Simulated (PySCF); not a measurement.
# Radial density of Fm⁸⁶⁺ (fermium, charge +86)

r2SCANh, [Ne] 3s2 3p2, high-spin 3P determinant. All numbers are calculated (PySCF 2.14, scalar relativity by spin-free X2C-1e, in an even-tempered Gaussian basis (16 s from 33 bohr⁻², ratio 2.5; 13 p from 43 bohr⁻², ratio 2.5; 4 d from 160 bohr⁻², ratio 2.7; 4 f from 240 bohr⁻², ratio 2.7)).

```
r (bohr)  4πr²ρ (e/bohr)  4πr²(ρα − ρβ)
  0.0148           118.0         4.7509
  0.0249           147.7         8.1648
  0.0419           165.7         3.4051
  0.0705           68.76         3.2998
   0.119           44.61        19.7160
   0.199           7.583         4.1557
   0.335         0.05859         0.0334
```

Densities and radii are taken from the X2C orbitals without a picture-change correction, which distorts them close to the nucleus.

Spin-orbit coupling is strong in this species (close to jj coupling), so the high-spin LS determinant is a model state, not a physical level.
